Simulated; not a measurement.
Isolated molecules relaxed with PBE0-D4/def2-TZVP; ΔE leaves out vibrations. CCSD(T)/CBS adds triple-zeta CCSD(T) − MP2 to the extrapolated MP2 energy (def2 sets, frozen cores). This one scheme is used for every species. Functionals use def2-TZVPP. Each species was taken in one conformer, which may not be the lowest.

`BCC(N)(F)F` + H₂ → `BCC(N)F` + H–F  (hydrogenolysis of a C–F bond)

`BCC(N)(F)F`:

```xyz
12

B     0.857   -0.929    1.451
C     0.651   -0.060    0.173
C    -0.773    0.140   -0.306
N    -1.003    0.927   -1.467
F    -1.485    0.711    0.706
F    -1.318   -1.085   -0.544
H    -0.055   -1.423    2.039
H     1.974   -1.100    1.847
H     1.113    0.922    0.343
H     1.244   -0.497   -0.642
H    -0.667    1.871   -1.330
H    -0.539    0.522   -2.269
```

H₂:

```xyz
2

H    -0.292    0.116    0.201
H     0.292   -0.116   -0.201
```

`BCC(N)F`:

Z-matrix (Å, degrees):
```
C
C 1 1.508
B 1 1.553 2 116.4
H 1 1.104 2 108.6 3 -117.1
H 1 1.097 2 110.0 3 129.0
F 2 1.419 1 106.6 3 -60.9
N 2 1.408 1 112.9 3 176.1
H 2 1.094 1 111.4 3 52.7
H 3 1.197 1 120.0 2 163.9
H 3 1.197 1 121.0 2 -20.1
H 7 1.012 2 111.9 1 55.0
H 7 1.011 2 112.2 1 178.2
```

H–F:

Cartesian coordinates in Å:
```
F -0.085 -0.293 0.344
H 0.085 0.293 -0.344
```

```tsv
level	ΔE (kcal/mol)	difference from CCSD(T)/CBS
PBE-D4	-14.6	2.2
r2SCAN-D4	-12.3	4.5
PBE0-D4	-15.2	1.6
ωB97X-V	-13.3	3.5
ωB97M-V	-13.7	3.1
B2PLYP	-15.8	1.0
HF/def2-TZVPP	-14.9	1.9
HF/def2-QZVPP	-15.0	1.8
SCS-MP2/def2-QZVPP	-17.1	-0.3
CCSD/CBS(def2)	-17.4	-0.6
CCSD(T)/CBS	-16.8	0
```

Largest T1 diagnostic among the species: 0.011.

CCSD(T)/CBS has its own doubt, a few kJ/mol and more with outer-core shells, so smaller differences from it don't rank the levels.

Wall times of runs on species here (2 to 12 atoms): B97M-V/def2-TZVPP single point (2 runs), 0.15 to 0.45 s each on 2 threads; PBE-D4/def2-TZVPP single point (4 runs), 0.1 to 2.7 s each on 2 to 4 threads; wB97M-V/def2-TZVPP single point (4 runs), 0.15 to 10 s each on 2 to 4 threads; CCSD(T)/def2-TZVPP single point (4 runs), 0.1 s to 3.5 min each on 2 to 4 threads. They ran on AMD EPYC 9R14 or Arm Neoverse V1 (where recorded). Some hosts were shared, and the program was a development build.
